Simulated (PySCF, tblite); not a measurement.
Isomers of C6H15NSSi. Computed values, GFN2-xTB/tblite, gas phase, harmonic and unscaled. Errors from tens to a few hundred cm⁻¹ against measured bands are possible. Modes of hydrogen on silicon can be 10 to 20 % off. One conformer each.

Electronic energies: PBE0/pcSseg-1 single points on the GFN2-xTB geometries (PySCF, gas phase).

| SMILES | electronic energy, lowest = 0 (kcal/mol) |
| --- | --- |
| CN[SiH2]C/C(C)=C\SC | 7.5 |
| CCN[SiH2][C@H](C)C(C)=S | 0.0 |
| C=C[C@@](C)(N)C[SiH2]SC | 6.9 |

How do GFN2-xTB zero-point energies change the relative energies?

```tsv
SMILES	ZPE (kcal/mol)	of it from modes above 1550 cm⁻¹	electronic (kcal/mol)	with ZPE, lowest = 0 (kcal/mol)	lowest mode (cm⁻¹)	rings
CCN[SiH2][C@H](C)C(C)=S	123.8	62.8	0.0	0.0	20	0
C=C[C@@](C)(N)C[SiH2]SC	122.8	68.7	6.9	5.9	19i	0
CN[SiH2]C/C(C)=C\SC	122.1	65.3	7.5	5.8	3i	0
```

The zero-point energies span 1.7 kcal/mol, from `CN[SiH2]C/C(C)=C\SC` to `CCN[SiH2][C@H](C)C(C)=S`. Slightly imaginary modes are left out of the zero-point energy: `C=C[C@@](C)(N)C[SiH2]SC` 19.4i cm⁻¹ and `CN[SiH2]C/C(C)=C\SC` 3.0i cm⁻¹. The lowest isomer stays, but the order above it changes.

And how do the electronic energies of GFN2-xTB itself compare?

`CCN[SiH2][C@H](C)C(C)=S` 0.0; `C=C[C@@](C)(N)C[SiH2]SC` 18.7; `CN[SiH2]C/C(C)=C\SC` 12.4 kcal/mol, lowest = 0. Against the energies above, taken from the same isomer `CCN[SiH2][C@H](C)C(C)=S`, the largest difference is 11.8 kcal/mol.

Wall-clock times with 24 atoms in the input: PBE0/pcSseg-1 NMR shielding in PySCF (3 runs), 56 s to 3.2 min each. They ran on one thread of various Arm Neoverse and Intel Xeon processors. The hosts were shared with other jobs, which can slow a run.
